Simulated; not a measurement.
Ligand exchange: SnH2(CH3)F + C2H10Si2 → SnH2(CH3)(SiH3) + C2H7FSi

Species: SnH2(CH3)F, singlet; C2H10Si2 `CC[SiH2][SiH3]`, singlet; SnH2(CH3)(SiH3), singlet; C2H7FSi `CC[SiH2]F`, singlet. The partners trade F for SiH3: Sn–F and Si–SiH3 bonds give way to Sn–SiH3 and Si–F.

Shapes, held fixed at every level: PBE0-D4/def2-TZVP. Flexible molecules stand in one conformer, not always the lowest. Programs: an electronic-structure code. The zero-point and thermal change to 298 K, harmonic and unscaled (PBE0-D4/def2-TZVP), is +2.1 kJ/mol.

```json
{"level": "HF/def2-TZVPP", "kind": "Hartree–Fock", "ΔH(298 K) (kJ/mol)": "-107.3", "less CCSD(T)/def2-TZVPP": "-5.9", "core time (sum over the molecules)": "–"}
{"level": "PBE-D4/def2-TZVPP", "kind": "GGA", "ΔH(298 K) (kJ/mol)": "-83.5", "less CCSD(T)/def2-TZVPP": "+17.9", "core time (sum over the molecules)": "32 s"}
{"level": "r2SCAN-D4/def2-TZVPP", "kind": "meta-GGA", "ΔH(298 K) (kJ/mol)": "-92.6", "less CCSD(T)/def2-TZVPP": "+8.8", "core time (sum over the molecules)": "58 s"}
{"level": "PBE0-D4/def2-TZVPP", "kind": "global hybrid", "ΔH(298 K) (kJ/mol)": "-92.0", "less CCSD(T)/def2-TZVPP": "+9.4", "core time (sum over the molecules)": "40 s"}
{"level": "B2PLYP/def2-TZVPP", "kind": "double hybrid", "ΔH(298 K) (kJ/mol)": "-99.8", "less CCSD(T)/def2-TZVPP": "+1.6", "core time (sum over the molecules)": "75 s"}
{"level": "CCSD/def2-SVP", "kind": "coupled cluster or CI", "ΔH(298 K) (kJ/mol)": "-91.3", "less CCSD(T)/def2-TZVPP": "+10.1", "core time (sum over the molecules)": "–"}
{"level": "CCSD(T)/def2-TZVPP", "kind": "coupled cluster or CI", "ΔH(298 K) (kJ/mol)": "-101.4", "less CCSD(T)/def2-TZVPP": "0.0", "core time (sum over the molecules)": "23 min"}
```

The highest level, CCSD(T)/def2-TZVPP, gives ΔH(298 K) = -101.4 kJ/mol; the levels span -107.3 to -83.5. The column of differences is taken from that level and isn't an error. No measured value is set beside it here. For atoms past krypton def2 sets carry core potentials with scalar relativity. Outer-core shells of Sn are correlated in most correlated rows, in sets that cover them unevenly. Core time is wall time times threads, on shared x86 and Arm servers, and rough.

Cost: 28 timed runs behind this (inputs of 8 to 14 atoms) took 2.2 s to 3.1 min of wall time each (median 4.5 s), on 2 to 4 threads of AMD EPYC 7R13 or Arm Neoverse V1 (where recorded), plus one NVIDIA H100 GPU for 2 of the runs. Of these: PBE-D4/def2-TZVPP single point (4 runs), 2.2 to 3 s each on 2 to 4 threads; CCSD(T)/def2-SVP single point (4 runs), 3.4 to 4.4 s each on 2 to 4 threads; r2SCAN-D4/def2-TZVPP single point (4 runs), 3.9 to 5.5 s each on 2 to 4 threads; PBE0-D4/def2-TZVP vibrational analysis (4 runs), 89 s to 3.1 min each on 2 to 4 threads, plus one NVIDIA H100 GPU for one of the runs. This isn't a like-for-like benchmark. Some hosts and some GPUs were shared, and the program was a development build.
